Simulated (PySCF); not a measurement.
# Levels of Cf⁶⁹⁺ from EOM-EA-GCCSD

Reference: closed-shell Cf⁷⁰⁺, [Ar] 3d10; one electron is added. Calculated with PySCF 2.14, two-component X2C-1e with screened spin-orbit coupling, an even-tempered Gaussian basis (17 s from 8.9 bohr⁻², ratio 2.6; 15 p from 12 bohr⁻², ratio 2.6; 10 d from 12 bohr⁻², ratio 2.6; 5 f from 12 bohr⁻², ratio 2.8); frozen [Ar]; the 94 highest virtual spinors dropped; of the others 70 kept and the rest restored at second order. No Breit or QED terms. Binding energies in eV.

| level | Koopmans | second order | EOM-CCSD |
| --- | --- | --- | --- |
| 4s1/2 | 5522.8 | 5524.5 | 5524.5 |
| 4p1/2 | 5355.0 | 5356.7 | 5356.7 |
| 4p3/2 | 4885.2 | 4886.5 | 4886.5 |

Electric-dipole lines between these computed levels:

```json
{"lower": "4s1/2", "upper": "4p1/2", "ΔE (eV)": "167.82", "vacuum wavelength (nm)": "7.388"}
{"lower": "4s1/2", "upper": "4p3/2", "ΔE (eV)": "637.97", "vacuum wavelength (nm)": "1.943"}
```

For comparison, the ionisation energy of Cf⁶⁹⁺ is 5520 ± 50 eV (theoretical estimate listed by NIST; NIST Atomic Spectra Database, ionization energies).

The PySCF run behind this needed 14 s of wall time on one thread of Arm Neoverse V1. The host was shared with other jobs, which can slow a run. Work shared with other runs, such as the integrals, isn't counted.
